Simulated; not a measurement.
Results of a calculation; reference values are marked as such.
Species: Bk V. Configuration: [Rn] 5f7. Level of theory: scalar-relativistic Kohn-Sham, PBE, spin-polarised, spherical densities, finite nucleus; open shells are filled with parallel spins first (spin-orbit coupling, left out, can overturn this in heavy ions); Fermi nuclear charge, rms radius 5.82 fm (estimated from 0.836 A^(1/3) + 0.57 fm) (a radial shooting solver on a logarithmic mesh with Libxc functionals).

Normalised radial functions P(r) = r R(r), r in bohr:

| r | 5d up | 5d down | 6s down |
|---|---|---|---|
| 0.002706 | 0.0005 | 0.0005 | 0.1318 |
| 0.004269 | 0.0016 | 0.0016 | 0.1445 |
| 0.006736 | 0.0052 | 0.0053 | 0.1304 |
| 0.01054 | 0.0162 | 0.0163 | 0.0688 |
| 0.01663 | 0.0482 | 0.0486 | -0.0534 |
| 0.02603 | 0.1282 | 0.1290 | -0.1856 |
| 0.04108 | 0.2925 | 0.2943 | -0.1832 |
| 0.06429 | 0.4928 | 0.4959 | 0.0762 |
| 0.1014 | 0.4529 | 0.4555 | 0.2990 |
| 0.16 | -0.1748 | -0.1764 | -0.0916 |
| 0.2505 | -0.7503 | -0.7548 | -0.3876 |
| 0.3952 | 0.0267 | 0.0299 | 0.3819 |
| 0.6186 | 1.2279 | 1.2341 | 0.3257 |
| 0.976 | 1.0006 | 0.9945 | -0.8820 |
| 1.528 | 0.2630 | 0.2626 | -0.8771 |
| 2.41 | 0.0189 | 0.0195 | -0.2221 |
| 3.803 | 0.0002 | 0.0002 | -0.0126 |
| 5.952 | 0.0000 | 0.0000 | -0.0001 |

5d up: eigenvalue -169.45 eV, 2 radial nodes at r = 0.145, 0.392 bohr, <r> = 0.786 bohr, 90 % of the charge inside 1.14 bohr. 5d down: eigenvalue -164.93 eV, 2 radial nodes at r = 0.145, 0.391 bohr, <r> = 0.784 bohr, 90 % of the charge inside 1.14 bohr. 6s down: eigenvalue -94.894 eV, 5 radial nodes at r = 0.0139, 0.0581, 0.150, 0.327, 0.700 bohr, <r> = 1.30 bohr, 90 % of the charge inside 1.85 bohr.

Cost: the run behind this took 0.33 s (wall time) on one thread (processor not recorded).
